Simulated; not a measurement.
An input meant for the cluster Ga3N3⁺ (charge 1, doublet).

```yaml
crystal:
  periodic: [true, true, true]
  atoms:
    - {symbol: Ga, position_ang: [-0.657610, -1.350119, -0.057917]}
    - {symbol: Ga, position_ang: [-0.840186, 1.245834, -0.006798]}
    - {symbol: Ga, position_ang: [1.497857, 0.104195, 0.064827]}
    - {symbol: N, position_ang: [-2.025392, -0.140854, -0.087499]}
    - {symbol: N, position_ang: [0.889176, 1.825630, 0.078474]}
    - {symbol: N, position_ang: [1.136166, -1.684687, 0.008912]}
basis:
  gaussian: {orbitals: cc-pVTZ}
total_charge: 1
magnetization: {spin_polarized: true, initial_magnetization: 1}
hamiltonian: {xc: {name: B3LYP5}}
scf: {omitted_lower_state_checks: [starts]}
```

```sh
$ dft run in.yaml --threads 4 --pin off --events-out ev --progress --plain --max-ram 4787MiB
```

It prints (some lines left out):

```
Error: YAML parse error: error: line 2 column 3: crystal: missing field `lattice` (a structure is typed as `lattice` and `atoms`, a molecule's as `atoms` in Å alone, or read from a run's directory, `checkpoint`)
 --> <input>:2:3
1 | crystal:
2 |   periodic: [true, true, true]
3 |   atoms:
4 |     - {symbol: Ga, position_ang: [-0.657610, -1.350119, -0.057917]}
```

In this input the species is marked periodic without a cell. The program refused the input.

Timing: the calculation behind this (6 atoms in its input) lasted 0.05 s of wall time on 4 threads of Arm Neoverse N1. The host was shared with other jobs. The program was a development build.
